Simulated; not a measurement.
Reactions of C$_{2}$H$_{6}$GeOSi, SMILES `O[SiH2]C#[C][GeH3]`.

Isolated molecules relaxed with PBE0-D4/def2-TZVP; ΔE leaves out vibrations. CCSD(T)/CBS is the MP2 limit (def2-TZVPP, def2-QZVPP) plus CCSD(T) − MP2 in def2-TZVPP, frozen cores. This one scheme is used for every species, atoms too. No spin–orbit coupling; open shells (•) take unrestricted orbitals. Spin–orbit coupling would lower the free atoms: a little for C, O, Si; clearly for Ge. def2 core potentials past Kr. For Ge, Sn outer-core shells are correlated without core-valence functions, so the limit isn't a true one: a few kJ/mol of doubt a bond, and 10 to 20 or more in all where bonds break to atoms. Scalar relativity is left out up to krypton. One conformer a species, not always the lowest.

```json
{"reaction": "`O[SiH2]C#[C][GeH3]` + H–F → `O[SiH2]F` + `C#[C][GeH3]`", "MP2/CBS(def2) (eV)": "-1.11", "CCSD(T)/CBS(def2) (eV)": "-1.14"}
{"reaction": "`O[SiH2]C#[C][GeH3]` + `[NH2][GeH2][F]` → `[F][GeH2][NH][GeH3]` + `C#C[SiH2]O`", "MP2/CBS(def2) (eV)": "0.11", "CCSD(T)/CBS(def2) (eV)": "0.10"}
{"reaction": "`O[SiH2]C#[C][GeH3]` → `C#C[SiH2]O` + `[GeH2]`", "MP2/CBS(def2) (eV)": "2.14", "CCSD(T)/CBS(def2) (eV)": "1.95"}
{"reaction": "`O[SiH2]C#[C][GeH3]` + H–F → `F[SiH2]C#[C][GeH3]` + H₂O", "MP2/CBS(def2) (eV)": "-0.41", "CCSD(T)/CBS(def2) (eV)": "-0.43"}
{"reaction": "`O[SiH2]C#[C][GeH3]` + `O[SiH](Cl)Cl` → `Cl[SiH](Cl)[O][GeH3]` + `C#C[SiH2]O`", "MP2/CBS(def2) (eV)": "-0.23", "CCSD(T)/CBS(def2) (eV)": "-0.25"}
{"reaction": "`O[SiH2]C#[C][GeH3]` + H₂ → `C#C[SiH2]O` + GeH₄", "MP2/CBS(def2) (eV)": "0.08", "CCSD(T)/CBS(def2) (eV)": "-0.01"}
{"reaction": "`O[SiH2]C#[C][GeH3]` → 2 C• + Ge• + 6 H• + O• + Si•", "MP2/CBS(def2) (eV)": "42.01", "CCSD(T)/CBS(def2) (eV)": "41.31"}
{"reaction": "`O[SiH2]C#[C][GeH3]` → `C#[C][GeH3]` + `O[SiH]`", "MP2/CBS(def2) (eV)": "2.55", "CCSD(T)/CBS(def2) (eV)": "2.36"}
{"reaction": "`O[SiH2]C#[C][GeH3]` + `[Cl][SnH3]` → `O[SiH2][SnH2][Cl]` + `C#[C][GeH3]`", "MP2/CBS(def2) (eV)": "0.14", "CCSD(T)/CBS(def2) (eV)": "0.13"}
{"reaction": "`O[SiH2]C#[C][GeH3]` → `OC#[C][GeH3]` + `[SiH2]`", "MP2/CBS(def2) (eV)": "5.09", "CCSD(T)/CBS(def2) (eV)": "4.79"}
```

Largest T1 diagnostic: 0.016, for `O[SiH]`.

Wall-clock times of runs on species here (2 to 11 atoms): PBE0-D4/def2-TZVPP single point (19 runs), 0.05 to 8.5 s each on 2 to 4 threads; CCSD(T)/def2-QZVPP single point (9 runs), 0.15 s to 1.9 min each on 2 to 4 threads, plus one NVIDIA H100 GPU for 2 of the runs; PBE0-D4/def2-TZVP relaxation (19 runs), 0.15 to 65 s each on 2 to 4 threads, plus one NVIDIA H100 GPU for one of the runs; PBE0-D4/def2-TZVP vibrational analysis (17 runs), 0.15 s to 9 min each on 2 to 4 threads, plus one NVIDIA H100 GPU for one of the runs. They ran on various AMD EPYC, Arm Neoverse and Intel Xeon processors (where recorded). Some hosts and some GPUs were shared with other jobs. The program was a development build.
